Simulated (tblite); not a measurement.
Compound: C6H11FSi.
Cartesian coordinates in Å at the GFN2-xTB level; atoms count from 1:
```xyz
19
C6H11FSi angstrom
C      0.165   -0.277    2.159
C      0.530   -0.103    0.891
C      1.990   -0.053    0.542
C     -0.431    0.011   -0.225
C     -1.876   -0.189    0.174
F     -2.684   -0.247   -0.943
C     -0.254    1.173   -1.233
Si    -0.009   -0.508   -2.024
H     -0.858   -0.331    2.484
H      0.904   -0.373    2.937
H      2.282   -0.968    0.028
H      2.217    0.785   -0.113
H      2.591    0.039    1.443
H     -2.023   -1.135    0.705
H     -2.255    0.643    0.781
H     -1.161    1.729   -1.429
H      0.578    1.838   -1.051
H     -1.063   -1.083   -2.830
H      1.349   -0.941   -2.302
```

Calculated harmonic vibrations of the isolated species, GFN2-xTB (tblite), most abundant isotopes, no scaling. This tight-binding method is rough: wavenumbers can miss measured ones by several per cent, in bad cases by 10 to 20. Modes of hydrogen on silicon can be 10 to 20 % off. One conformer, not necessarily the lowest.

Harmonic wavenumbers (cm⁻¹): 41.2, 123.3, 142.8, 179.5, 206.3, 256.6, 310.5, 368.8, 379.3, 404.9, 494.2, 513.1, 532.8, 541.0, 591.2, 683.7, 729.6, 747.8, 758.7, 844.5, 866.7, 930.2, 961.1, 997.5, 1015.2, 1024.7, 1039.0, 1050.0, 1132.2, 1204.4, 1222.8, 1294.6, 1333.2, 1400.0, 1430.4, 1438.7, 1463.7, 1486.2, 1487.1, 1685.9, 2350.5, 2415.7, 2906.7, 2944.5, 3004.8, 3035.1, 3048.0, 3060.6, 3070.0, 3107.9, 3143.1.

A = 2269, B = 1494, C = 1038 MHz; mass 130.061 u (most abundant isotopes); point group C1, symmetry number 1.

Task: What is the zero-point energy?

Result: ½Σν̃ = 32700 cm⁻¹ = 391.18 kJ/mol.

Task: Give the ideal-gas entropy at 500 K and 1 bar in the rigid-rotor, harmonic-oscillator model (classical rotation).

Result: Translation 180.31, rotation 127.38, vibration 200.35: S = 508.0 J/(mol K).

Task: And Cp and H(500 K) − H(0)?

Result: Cp = 243.70 J/(mol K), of which vibrations give 210.44 (their classical limit is 51 R = 424.0); H(500 K) − H(0) = 70.41 kJ/mol without the zero-point energy, 53.78 from vibrations.

Task: What must be added to the electronic energy to get the Gibbs energy at 500 K and 1 bar?

Result: ZPE + [H(500 K) − H(0)] − T·S = 391.18 + 70.41 − 254.02 = 207.57 kJ/mol.

Task: Which modes carry the vibrational entropy at 500 K?

Result: 41.2 cm⁻¹: 26.05; 123.3 cm⁻¹: 16.97; 142.8 cm⁻¹: 15.77; 179.5 cm⁻¹: 13.90; 206.3 cm⁻¹: 12.77; 256.6 cm⁻¹: 11.02 J/(mol K); the other 45 give 103.87 together.

Task: Blend soft modes into free rotors: weight 1/[1 + (100 cm⁻¹/ν̃)⁴] for the oscillator and the rest for a rotor with moment μB/(μ + B), μ = h/(8π²ν), B = 10⁻⁴⁴ kg m². What vibrational entropy results?

Result: 190.29 J/(mol K) in place of 200.35, which changes −T·S at 500 K by +5.03 kJ/mol.

Task: How do the functions run with temperature in this model?

Result: 
```json
{"T (K)": "50", "S (J/(mol K))": "240.8", "Cp (J/(mol K))": "48.7", "H − H(0) (kJ/mol)": "1.97", "G − H(0) (kJ/mol)": "-10.07", "ln q(vib)": "0.42"}
{"T (K)": "100", "S (J/(mol K))": "281.7", "Cp (J/(mol K))": "72.1", "H − H(0) (kJ/mol)": "4.99", "G − H(0) (kJ/mol)": "-23.18", "ln q(vib)": "1.31"}
{"T (K)": "298.15", "S (J/(mol K))": "402.7", "Cp (J/(mol K))": "165.8", "H − H(0) (kJ/mol)": "28.60", "G − H(0) (kJ/mol)": "-91.46", "ln q(vib)": "5.96"}
{"T (K)": "373.15", "S (J/(mol K))": "443.4", "Cp (J/(mol K))": "198.1", "H − H(0) (kJ/mol)": "42.27", "G − H(0) (kJ/mol)": "-123.20", "ln q(vib)": "7.87"}
{"T (K)": "750", "S (J/(mol K))": "619.6", "Cp (J/(mol K))": "306.2", "H − H(0) (kJ/mol)": "139.75", "G − H(0) (kJ/mol)": "-324.99", "ln q(vib)": "17.49"}
{"T (K)": "1000", "S (J/(mol K))": "713.7", "Cp (J/(mol K))": "346.9", "H − H(0) (kJ/mol)": "221.71", "G − H(0) (kJ/mol)": "-491.97", "ln q(vib)": "23.39"}
```

q(vib) and H(0) count from the zero-point level.

Hindered rotation and anharmonicity are outside this model. Other conformers, if any are populated, would add a mixing term that is left out. The structure is chiral; the term R ln 2 for an equal mix with its mirror image is left out.

Run time: the GFN2-xTB harmonic vibrations run behind this (19 atoms in its input) needed 1.3 s of wall time on one thread of Arm Neoverse N1. The host was shared, so the time is rough.
